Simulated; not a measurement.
Species: the seaborgium ion Sg+. Configuration: [Rn] 5f14 6d3 7s2 (the NIST ground configuration).

Method: scalar-relativistic Kohn-Sham, PBE, spin-polarised, spherical densities, point nucleus; open shells are filled with parallel spins first (spin-orbit coupling, left out, can overturn this in heavy ions); computed with a radial shooting solver on a logarithmic mesh with Libxc functionals.

Energy parts (Ry):
total: -81068.0075
kinetic: 103818.4265
electron-nucleus: -212945.2280
Hartree: 29288.8561
exchange-correlation: -1230.0621

Orbitals (lengths in bohr, moments of r in powers of bohr):
orbital,occ.,eigenvalue (Ry),<r^2>,<1/r>
1s down,1,-12240.76,0.0001686,165.8
1s up,1,-12240.76,0.0001686,165.8
2s up,1,-2426.984,0.002473,39.04
2s down,1,-2426.979,0.002473,39.04
2p up,3,-1882.078,0.002455,29.09
2p down,3,-1882.074,0.002455,29.09
3s up,1,-640.0252,0.01599,14.05
3s down,1,-640.0239,0.01599,14.05
3p up,3,-493.5896,0.01854,11.35
3p down,3,-493.5884,0.01854,11.35
3d up,5,-395.9879,0.01569,10.31
3d down,5,-395.9850,0.01569,10.31
4s up,1,-177.0548,0.07189,6.147
4s down,1,-177.0513,0.07189,6.147
4p up,3,-129.6549,0.08874,5.114
4p down,3,-129.6517,0.08873,5.114
4d up,5,-92.45848,0.09570,4.596
4d down,5,-92.45460,0.09570,4.596
4f up,7,-56.34284,0.08821,4.249
4f down,7,-56.33924,0.08820,4.249
5s up,1,-43.45202,0.2847,2.878
5s down,1,-43.44311,0.2847,2.878
5p up,3,-28.00204,0.3768,2.389
5p down,3,-27.99469,0.3768,2.388
5d up,5,-14.86657,0.4967,2.022
5d down,5,-14.85954,0.4963,2.022
6s up,1,-7.39445,1.299,1.248
6s down,1,-7.34757,1.287,1.254
6p up,3,-3.66233,2.110,0.9480
6p down,3,-3.56628,2.080,0.9567
5f up,7,-2.85643,0.8873,1.518
5f down,7,-2.83268,0.8739,1.525
7s up,1,-1.09265,8.474,0.4583
7s down,1,-0.98006,8.990,0.4447
6d up,3,-0.92055,5.338,0.5955
6d down,0,-0.78976,5.624,0.5890

The highest occupied level is 6d up at -12.525 eV. Summed over all electrons, <r^2> = 71.95 bohr^2, which gives a Langevin (diamagnetic) susceptibility term of -57 x 10^-6 cm^3/mol. Spin moment in Bohr magnetons: 3.

The calculation behind this needed 0.55 s (wall time) on one thread (processor not recorded).
